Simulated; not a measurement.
Results of a calculation; reference values are marked as such.
Species: neutral radium. Configuration: [Rn] 7s1 5f1 (not the ground configuration).

Level of theory: scalar-relativistic Kohn-Sham, SCAN, spin-unpolarised, spherical densities, finite nucleus; meta-GGA in the generalised Kohn-Sham scheme; Fermi nuclear charge, rms radius 5.7211 fm (a radial shooting solver on a logarithmic mesh with Libxc functionals).

Energy parts (Ry):
total: -49933.2131
kinetic: 57669.2557
electron-nucleus: -125507.2781
Hartree: 18780.1579
exchange-correlation: -875.3487

Orbitals (lengths in bohr, moments of r in powers of bohr; <r^-3> diverges for s and p1/2):
| orbital | occ. | eigenvalue (Ry) | <r> | <r^-3> |
|---|---|---|---|---|
| 1s | 2 | -7661.575 | 0.01456 | - |
| 2s | 2 | -1410.810 | 0.06118 | - |
| 2p | 6 | -1188.979 | 0.05639 | 39430 |
| 3s | 2 | -351.2832 | 0.1577 | - |
| 3p | 6 | -288.6671 | 0.1610 | 9408 |
| 3d | 10 | -230.3290 | 0.1464 | 1083 |
| 4s | 2 | -86.96178 | 0.3437 | - |
| 4p | 6 | -66.38833 | 0.3683 | 2409 |
| 4d | 10 | -44.28562 | 0.3841 | 250.7 |
| 4f | 14 | -20.48864 | 0.3878 | 54.28 |
| 5s | 2 | -18.34841 | 0.7330 | - |
| 5p | 6 | -12.22140 | 0.8255 | 522.3 |
| 5d | 10 | -5.44083 | 0.9956 | 42.35 |
| 6s | 2 | -2.89551 | 1.685 | - |
| 6p | 6 | -1.52350 | 2.081 | 74.89 |
| 7s | 1 | -0.41291 | 4.459 | - |
| 5f | 1 | -0.02638 | 16.38 | 0.06040 |

The highest occupied level is 5f at -0.359 eV. Summed over all electrons, <r^2> = 391.4 bohr^2, which gives a Langevin (diamagnetic) susceptibility term of -310 x 10^-6 cm^3/mol. The electron density at the nucleus is 4.846e+06 e/bohr^3 (large components only).

Time and hardware: the calculation behind this took 0.2 s of wall time on one thread (processor not recorded).
